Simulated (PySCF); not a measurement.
tantalum atom (Ta), quartet (core potentials on Ta).

The PySCF input:
```python
from pyscf import gto, scf, dft

mol = gto.Mole()
mol.atom = '''
    Ta    0.00000000    0.00000000    0.00000000
'''
mol.basis = 'def2-svp'
mol.ecp = {'Ta': 'def2-svp'}
mol.spin = 3
mol.verbose = 4
mol.build()

mf = dft.UKS(mol)
mf.xc = 'pbe'
mf.disp = 'd3bjm'
mf.kernel()
```

Q: What is the computed total energy (PBE-D3BJM/def2-SVP)?

A: -56.8525 Eh

Q: What HOMO energy does PBE-D3BJM/def2-SVP give?

A: -4.40 eV

These values belong to the state on which the SCF converged, which isn't shown to be the lowest.
